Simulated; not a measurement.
Calculated with an electronic-structure code (gas phase, PBE0-D4/def2-TZVP geometries, no zero-point term in ΔE). CCSD(T)/CBS is the MP2 limit (def2-TZVPP, def2-QZVPP) plus CCSD(T) − MP2 in def2-TZVPP, frozen cores. DFT in def2-TZVPP. B3LYP here is the variant with VWN-RPA as its local correlation; programs differ in this. For Ga, Se outer-core shells are correlated without core-valence functions, which leaves a few kJ/mol of doubt a bond. Scalar relativity is left out up to krypton. Each species was taken in one conformer, which may not be the lowest.

`[SiH3]C[Se][SiH3]` + `[SH][GaH2]` → `[SiH3]C[S][GaH2]` + `[SiH3][SeH]`  (substitution at a C–Se bond)

```
             level  ΔE (kJ/mol)  difference from CCSD(T)/CBS
            PBE-D4          8.8                         -1.7
         r2SCAN-D4          9.2                         -1.3
           PBE0-D4          9.4                         -1.1
          B3LYP-D4          9.9                         -0.6
           ωB97X-V         10.1                         -0.4
           ωB97M-V         10.2                         -0.3
            B2PLYP         11.5                          1.0
               PBE          8.8                         -1.7
            r2SCAN          9.0                         -1.5
              PBE0          9.3                         -1.2
             B3LYP         10.1                         -0.4
     HF/def2-TZVPP         11.8                          1.3
    MP2/def2-TZVPP         14.4                          3.9
SCS-MP2/def2-TZVPP         14.1                          3.6
   CCSD/def2-TZVPP         13.5                          3.0
CCSD(T)/def2-TZVPP         13.3                          2.8
     HF/def2-QZVPP         11.7                          1.2
    MP2/def2-QZVPP         12.7                          2.2
SCS-MP2/def2-QZVPP         12.7                          2.2
      HF/CBS(def2)         11.7                          1.2
     MP2/CBS(def2)         11.5                          1.0
    CCSD/CBS(def2)         10.7                          0.2
       CCSD(T)/CBS         10.5                            0
```

Largest T1 diagnostic among the species: 0.013.

CCSD(T)/CBS has its own doubt, a few kJ/mol and more with outer-core shells, so smaller differences from it don't rank the levels.

Wall-clock times of runs on species here (5 to 12 atoms): PBE-D4/def2-TZVPP single point (4 runs), 1.1 to 4.1 s each on 2 to 4 threads; r2SCAN-D4/def2-TZVPP single point (4 runs), 2 to 8 s each on 2 to 4 threads; B97M-V/def2-TZVPP single point (3 runs), 3.2 to 14 s each on 2 threads; wB97M-V/def2-TZVPP single point (4 runs), 4.6 to 19 s each on 2 to 4 threads; PBE0-D4/def2-TZVP relaxation (4 runs), 6.5 to 39 s each on 2 to 4 threads, plus one NVIDIA H100 GPU for one of the runs; PBE0-D4/def2-TZVP vibrational analysis (2 runs), 30 to 33 s each on 2 threads. They ran on AMD EPYC 7B13 or AMD EPYC 7R13 (where recorded). Some hosts and some GPUs were shared, and the program was a development build.
